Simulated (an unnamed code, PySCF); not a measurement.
B(F)(Me)(NHMe) (C2H7BFN), SMILES CNB(C)F. Atoms are numbered in the order given.

```xyz
12

B      0.0099     0.3996     0.3375
F      0.3315     1.2966    -0.6223
C     -0.3813     0.9331     1.7668
H     -0.6291     0.1382     2.4874
H     -1.2484     1.6124     1.6954
H      0.4443     1.5320     2.1888
N      0.0453    -0.9596    -0.0029
C      0.3943    -1.5228    -1.2923
H     -0.1941    -1.6391     0.7102
H     -0.4363    -2.1071    -1.7266
H      1.2748    -2.1865    -1.2289
H      0.6349    -0.7092    -1.9897
```
Charge 0, spin multiplicity 1.

Geometry optimised at B3LYP-D3(BJ)/def2-SVP. The structure was generated by enumeration, and PubChem lists no compound with its InChIKey, so it may never have been made. The values are those of a single conformer.

Two levels are set side by side: PBE-D3(BJ)/def2-SVP (unnamed code) and B3LYP-D3(BJ)/def2-SVP (unnamed code). Each level has its own optimised geometry; the coordinates shown are those of the second. Frequencies come from the Hessian of PySCF at each geometry. Differences are taken from unrounded values.

```
quantity                            B3LYP-D3(BJ)
----------------------------------  ------------
mean bond length (Å)                       1.219
bond B1–F2 (Å)                             1.352
bond B1–C3 (Å)                             1.575
bond B1–N7 (Å)                             1.402
bond N7–C8 (Å)                             1.450
bond C3–H4 (Å)                             1.101
bond C3–H5 (Å)                             1.104
bond C3–H6 (Å)                             1.104
bond N7–H9 (Å)                             1.014
bond C8–H10 (Å)                            1.105
bond C8–H11 (Å)                            1.105
bond C8–H12 (Å)                            1.098
highest harmonic wavenumber (cm⁻¹)          3618
mean harmonic wavenumber (cm⁻¹)             1445
zero-point energy (kcal/mol)               61.98
```

### Question
What does PBE-D3(BJ) give, and how far is it from B3LYP-D3(BJ)? (Estimate from the structure and the level; the computed values follow.)

### Answer

```tsv
quantity	PBE-D3(BJ)	PBE-D3(BJ) minus B3LYP-D3(BJ)
mean bond length (Å)	1.226	0.007
bond B1–F2 (Å)	1.361	0.008
bond B1–C3 (Å)	1.578	0.003
bond B1–N7 (Å)	1.410	0.008
bond N7–C8 (Å)	1.450	0.000
bond C3–H4 (Å)	1.108	0.007
bond C3–H5 (Å)	1.111	0.007
bond C3–H6 (Å)	1.111	0.007
bond N7–H9 (Å)	1.021	0.007
bond C8–H10 (Å)	1.113	0.008
bond C8–H11 (Å)	1.113	0.008
bond C8–H12 (Å)	1.106	0.008
highest harmonic wavenumber (cm⁻¹)	3541	-77
mean harmonic wavenumber (cm⁻¹)	1409	-36
zero-point energy (kcal/mol)	60.44	-1.54
```

Exact exchange shortens and stiffens bonds; PBE has none. Differences between two approximate levels are no errors against the true value.
